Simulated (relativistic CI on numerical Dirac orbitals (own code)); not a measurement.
# Radial parameters of Fr55+

Method of calculation: Dirac-Coulomb-Breit CI, orbitals from a KLI potential per configuration, model QED (radiative potential, 1s self-energy scaled to tabulated hydrogen-like ionisation energies), unscaled Slater integrals (own radial code, finite nucleus).

Slater integrals F^k, G^k are unscaled and averaged over j, outside the closed core [Ar] 3d10; ζ comes from projecting the Hamiltonian with its Breit term on Σ l·s of the shell.

- 4s²4p²: F^2(4p,4p) = 312810, ζ(4p) = 1.2455e+06 cm⁻¹; <r>(4p) = 0.322, <r^2>(4p) = 0.1178 (bohr units).
- 4s4p³: F^2(4p,4p) = 312800, G^1(4s,4p) = 409270, ζ(4p) = 1.2448e+06 cm⁻¹; <r>(4s) = 0.3122, <r^2>(4s) = 0.1099, <r>(4p) = 0.3221, <r^2>(4p) = 0.1178 (bohr units).
- 4s²4p4d: ζ(4p) = 1.2467e+06, F^2(4p,4d) = 309670, G^1(4p,4d) = 378950, G^3(4p,4d) = 244050, ζ(4d) = 154500 cm⁻¹; <r>(4p) = 0.3221, <r^2>(4p) = 0.1178, <r>(4d) = 0.3187, <r^2>(4d) = 0.1163 (bohr units).

Averages of the first 10 configurations, taken without configuration mixing, which lowers the lowest level and can move excited configurations by several eV; other configurations of the list can lie among them:

```json
{"Configuration": "4s²4p²", "Parity": "even", "States": "15", "Average energy above the lowest level (eV)": "309.0"}
{"Configuration": "4s4p³", "Parity": "odd", "States": "40", "Average energy above the lowest level (eV)": "599.4"}
{"Configuration": "4s²4p4d", "Parity": "odd", "States": "60", "Average energy above the lowest level (eV)": "622.3"}
{"Configuration": "4p⁴", "Parity": "even", "States": "15", "Average energy above the lowest level (eV)": "903.7"}
{"Configuration": "4s²4d²", "Parity": "even", "States": "45", "Average energy above the lowest level (eV)": "939.6"}
{"Configuration": "4s²4p4f", "Parity": "even", "States": "84", "Average energy above the lowest level (eV)": "871.5"}
{"Configuration": "4s4p²4d", "Parity": "even", "States": "300", "Average energy above the lowest level (eV)": "906.5"}
{"Configuration": "4s²4f²", "Parity": "even", "States": "91", "Average energy above the lowest level (eV)": "1435.6"}
{"Configuration": "4s4p²4f", "Parity": "odd", "States": "420", "Average energy above the lowest level (eV)": "1156.0"}
{"Configuration": "4p²4d²", "Parity": "even", "States": "675", "Average energy above the lowest level (eV)": "1509.8"}
```

Timing: the calculation behind this took 0.66 s on one thread (processor not recorded).
